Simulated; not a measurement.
# Redistribution: C2H3ClF2 + C2H4FI → C2H3F3 + C2H4ClI

Species: C2H3ClF2 (1-chloro-1,1-difluoroethane) `CC(F)(F)Cl`, singlet; C2H4FI `CC(F)I`, singlet; C2H3F3 (1,1,1-trifluoroethane) `CC(F)(F)F`, singlet; C2H4ClI `CC(Cl)I`, singlet. The partners trade Cl for F; both sit on C, so the bond types are kept.

Shapes, held fixed at every level: PBE0-D4/def2-TZVP. Programs: an electronic-structure code. The zero-point and thermal change to 298 K, harmonic and unscaled (PBE0-D4/def2-TZVP), is +0.8 kJ/mol.

```tsv
level	kind	ΔH(298 K) (kJ/mol)	less CCSD(T)/def2-TZVPP	core time (sum over the molecules)
HF/def2-TZVPP	Hartree–Fock	-51.3	-3.5	–
r2SCAN-D4/def2-TZVPP	meta-GGA	-38.2	+9.6	45 s
PBE0-D4/def2-TZVPP	global hybrid	-42.5	+5.3	28 s
r2SCAN0-D4/def2-TZVPP	global hybrid	-44.3	+3.5	47 s
wB97M-V/def2-TZVPP	range-separated hybrid	-42.2	+5.6	1.7 min
B2PLYP/def2-TZVPP	double hybrid	-42.6	+5.2	51 s
CCSD(T)/def2-TZVPP	coupled cluster or CI	-47.8	0.0	17 min
```

The highest level, CCSD(T)/def2-TZVPP, gives ΔH(298 K) = -47.8 kJ/mol; the levels span -51.3 to -38.2. The column of differences is taken from that level and isn't an error. No measured value is set beside it here. For atoms past krypton def2 sets carry core potentials with scalar relativity. Outer-core shells of I are correlated, in sets that cover them unevenly. Core time is wall time times threads, on shared x86 and Arm servers, and rough.

Time and hardware: 28 timed runs behind this (inputs of 8 atoms) took 1.5 s to 3.1 min of wall time each (median 5.6 s), on 2 to 4 threads of Intel Xeon Platinum 8175M (where recorded). For example: PBE0-D4/def2-TZVPP single point (4 runs), 1.5 to 3.4 s each; PBE0-D4/def2-TZVP vibrational analysis (4 runs), 60 s to 2.4 min each. Each time covers all that its run computed. Some hosts were shared with other jobs. The program was a development build.
